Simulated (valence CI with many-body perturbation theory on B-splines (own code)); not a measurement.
# Sensitivity of CI+MBPT for Hs LXXVIII

Computed by valence CI with perturbative core correlation (CI+MBPT): three valence electrons over a frozen Dirac-Fock core [Ar] 3d10, a basis of 6 s, 6 p, 5 d, 3 f, 1 g functions for each j, with the one-electron correlation potential Σ1 (screened to all orders), the two-electron term Σ2, the three-electron term Σ3, Breit, model QED; selected single and double excitations, second order for the rest, scaled by the run's own slope (own B-spline code, finite nucleus).

The last digits are not significant, and no measured levels were compared; by estimate large intervals hold to a few tenths of a per cent, small ones and those within an open d or f shell to about a per cent.

The reference run has the lowest level (4s^2 4p1/2) J=1/2 and an ionisation energy of 6952.45 eV. Its largest variational space holds 2791 state functions.

Levels are named by their leading jj configuration (3d3/2^4 stands for four electrons in 3d with j = 3/2), which in mixed levels can hold well under half, so a name can repeat and another be missing. Letters in brackets count levels of one name in rising energy.

Changed runs:
A. hole-hole ladder in Σ2 on → off
B. Davidson tolerance 2e-05 → 0.0003
C. Davidson tolerance 2e-05 → 0.001
D. start configuration 4s2 4p1 → 4s2 5p1 (bad on purpose)

Excitation energies of the reference run in cm⁻¹, and shifts in cm⁻¹:

| Level | Reference | A | B | C |
| --- | --- | --- | --- | --- |
| (4s 4p1/2^2) J=1/2 | 1606750 | +33 | 0 | 0 |
| (4s^2 4p3/2) J=3/2 | 6272070 | -63 | 0 | 0 |
| (4s 4p1/2 4p3/2) J=3/2 [a] | 7674380 | -168 | 0 | 0 |
| (4s 4p1/2 4p3/2) J=5/2 | 7798900 | -102 | 0 | 0 |
| (4s 4p1/2 4p3/2) J=3/2 [b] | 7950860 | -51 | 0 | 0 |
| (4s 4p1/2 4p3/2) J=1/2 | 7975770 | -28 | 0 | 0 |
| (4s^2 4d3/2) J=3/2 | 8629330 | -30 | 0 | 0 |
| (4p1/2^2 4p3/2) J=3/2 | 9549440 | +14 | 0 | 0 |
| (4s^2 4d5/2) J=5/2 | 9768840 | -65 | 0 | 0 |
| (4s 4p1/2 4d3/2) J=3/2 [a] | 9909970 | -177 | 0 | 0 |
| (4s 4p1/2 4d3/2) J=5/2 | 10031700 | -118 | 0 | 0 |
| (4s 4p1/2 4d3/2) J=1/2 | 10211200 | -53 | 0 | 0 |
| Ionisation energy (eV) | 6952.45 | -0.029 | 0 | 0 |

No effect on these energies: B, C.

Run D: It gave no result: the start configuration must fill the lowest shells above the core. The program said: "5p is not the lowest shell of its kind above the core".

Cost: 4 of the runs behind this needed 23 to 26 s of wall time each, on one thread of Arm Neoverse V1. The hosts were shared with other jobs.
